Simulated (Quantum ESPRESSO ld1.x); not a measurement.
All-electron atom: the curium ion Cm4+ in [Hg] 5f6 6p5 6d1 (not the ground configuration). Method: Dirac Kohn-Sham, OLYP, spin-unpolarised, spherical densities, point nucleus; open shells are shared between the two j in proportion to 2j + 1; computed with ld1.x of Quantum ESPRESSO 7.5.

Spin-orbit splittings of the eigenvalues, e(l+1/2) - e(l-1/2), with zeta = 2 splitting/(2l+1) and mean radii in bohr:

shell  occ.  splitting (eV)  zeta (eV)  <r> j=l-1/2  <r> j=l+1/2
2p        6            4743       3162      0.04253      0.05333
3p        6            1106      737.1       0.1292       0.1485
3d       10               ?          ?       0.1277       0.1334
4p        6           294.8      196.5       0.2960       0.3336
4d       10           53.41      21.36       0.3285       0.3395
4f       14           14.44      4.127       0.3246       0.3299
5p        6           73.72      49.15       0.6341       0.7133
5d       10           11.07      4.430       0.7858       0.8128
5f        6           1.575     0.4500        1.119        1.143
6p        5           13.51      9.008        1.441        1.642
6d        1           1.338     0.5353        2.137        2.216
7p        0           2.611      1.740        3.267        3.582

Estimate the 3d splitting.

Answer. 218.7 eV (zeta = 87.48 eV).

Run time: the run behind this took 0.92 s (wall time) on one thread (processor not recorded).
